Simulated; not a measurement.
Stepwise reaction of `COB(Br)OC` with hydrogen, as a gas-phase model of exchange steps in deposition or etching. ΔE in kJ/mol; ΔG adds harmonic PBE0-D4 terms to CCSD(T)/CBS, at 1 bar.

Isolated molecules relaxed with PBE0-D4/def2-TZVP; ΔE leaves out vibrations. CCSD(T)/CBS is the MP2 limit (def2-TZVPP, def2-QZVPP) plus CCSD(T) − MP2 in def2-TZVPP, frozen cores. This one scheme is used for every species. DFT in def2-TZVPP. B3LYP here is the variant with VWN-RPA as its local correlation; programs differ in this. For Br outer-core shells are correlated without core-valence functions, which leaves a few kJ/mol of doubt a bond. Scalar relativity is left out up to krypton. One conformer a species, not always the lowest.

```csv
step,reaction,PBE-D4,B3LYP-D4,ωB97M-V,CCSD(T)/CBS,ΔG(600 K)
2,`COBBr` + H₂ → `BBr` + CH₃OH,132.4,132.3,131.1,127.6,117.4
```

**Question.** Give the row of step 1, `COB(Br)OC` + H₂ → `COBBr` + CH₃OH. (Best estimate.)

**Answer.** The program gave:
```
step                            reaction  PBE-D4  B3LYP-D4  ωB97M-V  CCSD(T)/CBS  ΔG(600 K)
   1  `COB(Br)OC` + H₂ → `COBBr` + CH₃OH   106.5     111.0    111.4        109.3      100.5
```

**Question.** By hand: ΔE of the 2 steps together at CCSD(T)/CBS.

**Answer.** (109.3) + (127.6) = 236.9 kJ/mol, or 118.4 kJ/mol a step.

In ΔE each step is higher than the one before. All are uphill at CCSD(T)/CBS. ΔG lies between 100.5 and 117.4 kJ/mol a step. PBE-D4 differs from CCSD(T)/CBS by -2.8 to 4.8 kJ/mol a step. Isolated molecules leave out the surface, adducts and barriers. Largest T1 diagnostic: 0.011.

Wall times of runs on species here (2 to 12 atoms): PBE-D4/def2-TZVPP single point (5 runs), 0.1 to 4.9 s each on 2 threads, plus one NVIDIA H100 GPU for one of the runs; CCSD(T)/def2-QZVPP single point (3 runs), 0.15 to 87 s each on 2 threads. The processor wasn't recorded. Some GPUs were shared with other jobs. The program was a development build.
